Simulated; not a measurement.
Consider the ligand exchange at the Si–Br bond: `CO[Si](C)(O)Br` + HCl → `CO[Si](C)(O)Cl` + HBr.

Program: an electronic-structure code. Geometries: PBE0-D4/def2-TZVP. ΔE: electronic, gas phase. CBS: MP2 limit from def2 TZ/QZ plus the TZ coupled-cluster correction, frozen cores. This one scheme is used for every species. Functionals use def2-TZVPP. B3LYP here is the variant with VWN-RPA as its local correlation; programs differ in this. For Br outer-core shells are correlated without core-valence functions, which leaves a few kJ/mol of doubt a bond. Scalar relativity is left out up to krypton. Each species was taken in one conformer, which may not be the lowest.

`CO[Si](C)(O)Br`:

Z-matrix (Å, degrees):
```
C
O 1 1.409
H 1 1.094 2 111.2
H 1 1.095 2 111.3 3 -121.5
H 1 1.091 2 108.0 3 119.5
Si 2 1.627 1 126.9 3 55.7
O 6 1.626 2 108.2 1 -170.1
C 6 1.842 2 114.3 1 69.1
Br 6 2.242 2 107.0 1 -51.6
H 7 0.959 6 117.9 2 55.6
H 8 1.091 6 110.5 2 -178.9
H 8 1.093 6 109.8 2 61.2
H 8 1.092 6 110.8 2 -59.0
```

HCl:

Z-matrix (Å, degrees):
```
Cl
H 1 1.279
```

`CO[Si](C)(O)Cl`:

Cartesian coordinates in Å:
```
C -0.087 0.987 -1.787
O 0.643 0.816 -0.594
Si 0.103 0.136 0.783
C -0.163 -1.683 0.677
O 1.198 0.425 1.950
Cl -1.695 1.051 1.247
H -1.023 1.524 -1.606
H -0.318 0.024 -2.254
H 0.524 1.568 -2.478
H -0.536 -2.071 1.626
H -0.893 -1.924 -0.099
H 0.777 -2.186 0.440
H 1.470 1.333 2.095
```

HBr:

```xyz
2

Br   -0.195   -0.650   -0.209
H     0.195    0.650    0.209
```

```csv
level,ΔE (kcal/mol),difference from CCSD(T)/CBS
PBE-D4,-1.0,-0.4
r2SCAN-D4,-1.4,-0.8
PBE0-D4,-1.0,-0.4
B3LYP-D4,-1.5,-0.9
ωB97X-V,-1.5,-0.9
ωB97M-V,-1.4,-0.8
B2PLYP,-1.6,-1.0
PBE,-1.2,-0.6
r2SCAN,-1.5,-0.9
PBE0,-1.2,-0.6
B3LYP,-1.9,-1.3
HF/def2-TZVPP,-1.9,-1.3
MP2/def2-TZVPP,-0.7,-0.1
SCS-MP2/def2-TZVPP,-1.1,-0.5
CCSD/def2-TZVPP,-1.2,-0.6
CCSD(T)/def2-TZVPP,-1.1,-0.5
HF/def2-QZVPP,-2.0,-1.4
MP2/def2-QZVPP,-0.5,0.1
SCS-MP2/def2-QZVPP,-0.9,-0.3
HF/CBS(def2),-2.1,-1.5
MP2/CBS(def2),-0.2,0.4
CCSD/CBS(def2),-0.7,-0.1
CCSD(T)/CBS,-0.6,0
```

Largest T1 diagnostic among the species: 0.010.

In def2-TZVPP, CCSD(T) changes the Hartree–Fock value by +0.8 kcal/mol (the triples alone add +0.1 kcal/mol) and MP2 changes it by +1.2 kcal/mol.

CCSD(T)/CBS has its own doubt, a few kJ/mol and more with outer-core shells, so smaller differences from it don't rank the levels.

Wall times of runs on species here (2 to 13 atoms): B97M-V/def2-TZVPP single point (2 runs), 0.7 to 1.4 s each on 2 threads; PBE0-D4/def2-TZVP vibrational analysis (2 runs), 1.5 to 3.5 s each on 2 threads; PBE-D4/def2-TZVPP single point (4 runs), 0.25 to 7.5 s each on 2 threads, plus one NVIDIA H100 GPU for 2 of the runs; CCSD(T)/def2-QZVPP single point (2 runs), 0.95 to 6.5 s each on 2 threads; CCSD(T)/def2-TZVPP single point (4 runs), 0.25 to 11 s each on 2 threads, plus one NVIDIA H100 GPU for 2 of the runs; PBE0-D4/def2-TZVP relaxation (4 runs), 0.65 to 51 s each on 2 threads, plus one NVIDIA H100 GPU for 2 of the runs. The processor was AMD EPYC 7R13 (where recorded). Some hosts and some GPUs were shared, so the times are rough. The program was a development build.
